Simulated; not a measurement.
Series: H-ended zinc-blende III-V and SiC nanodots of 14 atoms. Isolated molecules, 0 K electronic values unless said otherwise. Each species was relaxed from one start; no search for lower structures was made at this level. In the def2 sets, heavy atoms carry core potentials.

These are PBE-D3(BJ)/def2-SVP run with values and carry that method's errors. All candidates: neutral, multiplicity 1.

| Quantity | Value |
|---|---|
| HOMO–LUMO gap | 5.72 eV |
| LUMO | -0.66 eV |
| vertical ionisation energy (Delta-SCF) | 8.35 eV |

Q: Say which member has these values.
(A) C7Si7H20 nanodot
(B) In7N7H20 nanodot
(C) Al7N7H20 nanodot
(D) Al7P7H20 nanodot

A: A, C7Si7H20 nanodot. The others give Al7P7H20 nanodot: 4.17 eV, -1.96 eV, 7.79 eV; Al7N7H20 nanodot: 4.84 eV, -0.92 eV, 7.64 eV; In7N7H20 nanodot: 3.49 eV, -2.03 eV, 7.51 eV
